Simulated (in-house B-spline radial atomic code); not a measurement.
The outermost shell (largest non-relativistic mean radius) with and without relativity; Dirac values are averaged over j. Computed with a B-spline radial code for spherical atoms: non-relativistic Hartree-Fock and Dirac-Hartree-Fock, averages of the configuration (point nuclei without relativity, finite nuclei with it).

For ions that NIST doesn't list, the configuration is carried over from the isoelectronic series.

```csv
ion,configuration,outermost shell,radius non-relativistic (bohr),radius Dirac (bohr),radius change (%),level non-relativistic (eV),level Dirac (eV),spin-orbit splitting (eV)
N3+,[He] 2s2,2s,1.112,1.1112,-0.071456,-75.287,-75.335,-
Al3+,[He] 2s2 2p6,?,?,?,?,?,?,?
Cl3+,[Ne] 3s2 3p2,?,?,?,?,?,?,?
Cr3+,[Ar] 3d3,3d,1.0915,1.0957,0.38854,-48.712,-48.439,0.099307
Tc3+,[Kr] 4d4,4d,1.5015,1.5144,0.85594,-42.085,-41.534,0.32498
Cn3+,[Rn] 5f14 6d7 7s2,7s,2.6764,2.1393,-20.069,-32.583,-42.647,-
```

(1) Fill in the row of Al3+.

(2) Fill in the row of Cl3+.

Answers

(1) outermost shell: 2s; radius non-relativistic (bohr): 0.61938; radius Dirac (bohr): 0.6176; radius change (%): -0.28669; level non-relativistic (eV): -167.378; level Dirac (eV): -167.93.

(2) outermost shell: 3p; radius non-relativistic (bohr): 1.5277; radius Dirac (bohr): 1.5267; radius change (%): -0.068286; level non-relativistic (eV): -51.873; level Dirac (eV): -51.877; spin-orbit splitting (eV): 0.17873.

Cost: 12 timed runs behind this took 0.02 to 1.9 s of wall time each (median 0.24 s), on one thread (processor not recorded).
